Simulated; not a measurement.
Charge is removed step by step from the 3p level of neutral rutherfordium, starting from [Rn] 5f14 6d2 7s2. Level of theory: scalar-relativistic Kohn-Sham, r2SCAN, spin-unpolarised, spherical densities, finite nucleus; meta-GGA in the generalised Kohn-Sham scheme; Fermi nuclear charge, rms radius 5.95 fm (estimated from 0.836 A^(1/3) + 0.57 fm) (a radial shooting solver on a logarithmic mesh with Libxc functionals). At the starting occupation the eigenvalue is -6370.4 eV. Estimate the energy to remove one whole electron from this level, the eigenvalue at the end, and how far E(n) bends from a straight line.

Answer. Delta-SCF 6401.9 eV; final eigenvalue -6468.5 eV; the deviation from the straight line is -12.290 eV at 0.5 electron removed, the largest on the grid computed. Slater's transition state (half an electron removed) gives 6419.0 eV. Integrating minus the eigenvalue over the occupation (Janak's theorem) gives 6419.1 eV. In this scalar-relativistic scheme the density is built from large components alone, so the theorem holds only approximately. The mean slope of the eigenvalue, de/dn, is 98.1 eV per electron.

Run times: 5 timed runs behind this needed 0.16 to 0.17 s of wall time each (median 0.17 s), on one thread (processor not recorded).
